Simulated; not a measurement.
Reactions of `NB(O[SiH3])O[SiH3]`.

Isolated molecules relaxed with PBE0-D4/def2-TZVP; ΔE leaves out vibrations. CBS: MP2 limit from def2 TZ/QZ plus the TZ coupled-cluster correction, frozen cores. This one scheme is used for every species. def2 core potentials past Kr. For Cd outer-core shells are correlated without core-valence functions, which leaves a few kJ/mol of doubt a bond. Each species was taken in one conformer, which may not be the lowest.

(1) Order these by ΔE at CCSD(T)/CBS, lowest first. (Estimate.)
A. `NB(O[SiH3])O[SiH3]` → `NB(O)O[SiH3]` + `[SiH2]`
B. `NB(O[SiH3])O[SiH3]` + `N=C([SiH3])S` → `NB(S)O[SiH3]` + `N=C([SiH3])O[SiH3]`
C. `NB(O[SiH3])O[SiH3]` + `O[SiH2][SiH2]O` → `O[SiH2][SiH2]O[SiH3]` + `NB(O)O[SiH3]`
D. `NB(O[SiH3])O[SiH3]` + `[OH][Cd][Cl]` → `NB(Cl)O[SiH3]` + `[OH][Cd][O][SiH3]`
E. `NB(O[SiH3])O[SiH3]` + `N=C(F)O[SiH3]` → `[SiH3]OB(O[SiH3])O[SiH3]` + `N=C(N)F`
F. `NB(O[SiH3])O[SiH3]` + `C=C[SiH](O)O` → `O[SiH](O)/C=C/[SiH3]` + `NB(O)O[SiH3]`

Largest T1 diagnostic: 0.016, for `[OH][Cd][O][SiH3]`.

## Answers

(1) E (-73.4 kJ/mol), C (-13.8 kJ/mol), B (+50.8 kJ/mol), F (+94.5 kJ/mol), D (+128.6 kJ/mol), A (+324.5 kJ/mol).

Wall-clock times of runs on species here: PBE0-D4/def2-TZVP vibrational analysis (13 runs), 0.9 s to 4 min each. They ran on 2 to 4 threads of various AMD EPYC, Arm Neoverse and Intel Xeon processors (where recorded), plus one NVIDIA H100 GPU for 2 of the runs. Some shared hosts and GPUs; development build.
